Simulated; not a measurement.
Exchange energies: the exact (Fock) value of the Kohn-Sham orbitals and density-functional approximations, as 100 (|E| - |E exact|)/|E exact|, negative where the magnitude is too small. Species: Kr3+ [Ar] 3d10 4s2 4p3; Ne9+ 1s1. All-electron calculation, non-relativistic Kohn-Sham, PBE, spin-polarised, spherical densities, point nucleus. Program: a radial shooting solver on a logarithmic mesh with Libxc functionals. Every spin shell is full or empty, so the densities are truly spherical. Functionals are evaluated on that one density, not self-consistently.

| functional | Kr3+ | Ne9+ |
|---|---|---|
| exact (hartree) | -92.7511 | -3.11872 |
| LDA | -5.54 | -14.21 |
| RPBE | -0.13 | -0.37 |
| WC | -0.96 | -4.01 |
| SOGGA | -2.53 | -6.53 |
| B86b | +0.09 | -1.11 |
| G96 | +0.35 | -0.38 |
| EV93 | +0.05 | +3.75 |
| APBE | +0.45 | -0.52 |
| TPSS | -0.08 | +0.02 |
| r2SCAN | -0.01 | +0.02 |
| Tao-Mo | -0.65 | +0.03 |

Cost: of two timed runs behind this, the shorter took 0.06 s of wall time and the longer 0.2 s, on one thread (processor not recorded).
